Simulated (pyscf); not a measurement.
`[OH][C]([F])([F])[SiH3]`, singlet

Gas-phase minimum from PySCF at ωB97X-D3(BJ)/def2-SVP, one conformer. HO–C(F)(F)–SiH₃ lies 26.6 kcal/mol over its isomer F–CH(F)–O–SiH₃ (electronic energy, ωB97M-D3(BJ)). 

SMILES: OC(F)(F)[SiH3]
```xyz
9

O     -0.7800     1.2392    -1.9937
C      0.0475     0.4445    -1.2699
F      0.7076    -0.4252    -2.1002
F      1.0397     1.1983    -0.6963
Si    -0.9246    -0.5207     0.0804
H     -0.2514     1.7069    -2.6599
H     -1.5619     0.4653     0.9919
H      0.0561    -1.3614     0.8160
H     -1.9457    -1.3667    -0.5908
```

Bonds (Å): O1–C2 1.357, O1–H6 0.971, C2–F3 1.372, C2–F4 1.372, C2–Si5 1.924, Si5–H7 1.486, Si5–H8 1.486, Si5–H9 1.486. Angles (°): C2–O1–H6 108.4, O1–C2–F3 110.0, O1–C2–F4 110.0, O1–C2–Si5 111.1, F3–C2–F4 104.7, F3–C2–Si5 110.5, F4–C2–Si5 110.3, C2–Si5–H7 108.3, C2–Si5–H8 107.3, C2–Si5–H9 108.4, H7–Si5–H8 110.8, H7–Si5–H9 111.1, H8–Si5–H9 110.8.

Properties at ωB97X-D3(BJ)/def2-SVP:

```json
{
 "harmonic_wavenumbers_unscaled": "150, 209, 221, 327, 411, 518, 558, 659, 663, 732, 926, 956, 957, 1088, 1103, 1251, 1409, 2287, 2296, 2297, 3806 cm⁻¹",
 "zero_point_energy": "32.6 kcal/mol",
 "rotational_symmetry_number": "1",
 "Entropy of this conformer at 298 K and 1 atm, rigid rotor and harmonic oscillator, modes under 100 cm⁻¹ raised to 100": "324.5 J/(mol K)",
 "dipole_moment": "0.73 D"
}
```

Single-point totals, which compare only within one level:

```tsv
level	total energy (hartree)
ωB97X-D3(BJ)/def2-TZVP	-605.12628
PBE/def2-TZVP	-604.58902
r²SCAN/def2-TZVP	-604.89042
B3LYP-D3(BJ)/def2-TZVP	-605.09116
PBE0-D3(BJ)/def2-TZVP	-604.62344
M06-2X/def2-TZVP	-604.92000
ωB97M-D3(BJ)/def2-TZVP	-605.15864
```

Soft torsions are taken as harmonic, which can shift the entropy by several J/(mol K).
